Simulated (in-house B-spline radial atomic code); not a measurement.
Og⁶⁺. Computed with a B-spline radial atomic code. Model: all-electron spherical atom, spin shells full or empty, radial basis limit, no spin-orbit coupling, Breit or QED, empty-state partial waves extrapolated as (l+1/2)^-4, RPA, G0W0 and static COHSEX of the highest shell as one setting changes (uncorrelated shells keep exact exchange).

Configuration taken from the isoelectronic series.

Without the two-electron picture change, core correlation of heavy ions comes too large.

Given: element Og; charge 6; filled core Rn; hamiltonian one-electron scalar X2C; mean-field start HSE06; highest l of empty states 9; nuclear rms radius 6.1352 fm; highest mean-field shell 7s.

Shell: 5f 7 7, 6d 5 5, 7s 1 1 (electrons up and down).

| lowest nl shells left uncorrelated | RPA correlation energy (hartree) | G0W0 level (eV) | G0W0 minus most complete (meV) | COHSEX level (eV) | removal by RPA minus most complete (meV) |
| --- | --- | --- | --- | --- | --- |
| 0 | -11.223 | -94.472 | 0 | -96.859 | 0 |
| 1 | -10.676 | -94.472 | 0.3 | -96.859 | -0.3 |
| 2 | -10.399 | -94.473 | -0.5 | -96.861 | 0.7 |
| 3 | ? | ? | ? | ? | ? |
| 4 | -9.4469 | -94.474 | -2.3 | -96.866 | 2.9 |
| 5 | -8.7691 | -94.473 | -0.7 | -96.865 | 1.4 |
| 6 | -7.6107 | -94.464 | 8.4 | -96.85 | -6.1 |
| 7 | -7.417 | -94.475 | -2.5 | -96.876 | 4.5 |
| 8 | -6.8193 | -94.473 | -1.3 | -96.883 | 2.9 |
| 9 | -5.7428 | -94.453 | 18.8 | -96.853 | -17.2 |
| 10 | -4.1448 | -94.384 | 88.3 | -96.755 | -66.5 |
| 11 | -3.9948 | -94.405 | 67.6 | -96.803 | -45.8 |
| 12 | -3.4945 | -94.414 | 58.3 | -96.843 | -37.7 |
| 13 | -2.5956 | -94.381 | 91 | -96.764 | -70.7 |
| 14 | -2.4085 | -94.45 | 22.3 | -96.892 | -13.6 |
| 15 | -0.97855 | -94.076 | 396.1 | -96.279 | -284.2 |
| 16 | ? | ? | ? | ? | ? |
| 17 | -0.035647 | -93.026 | 1446 | -94.023 | -1753.3 |

Task: What follows for lowest nl shells left uncorrelated = 3?

Result: RPA correlation energy -9.6631 hartree; G0W0 level -94.471 eV; G0W0 minus most complete 1.2 meV; COHSEX level -96.858 eV; removal by RPA minus most complete -0.7 meV.

Task: What follows for lowest nl shells left uncorrelated = 16?

Result: RPA correlation energy -0.6362 hartree; G0W0 level -94.137 eV; G0W0 minus most complete 335 meV; COHSEX level -96.401 eV; removal by RPA minus most complete -269.1 meV.

Run times: 18 timed runs behind this needed 3.8 to 26 s of wall time each (median 14 s), on one thread of Arm Neoverse V1. The hosts were shared, so the times are rough.
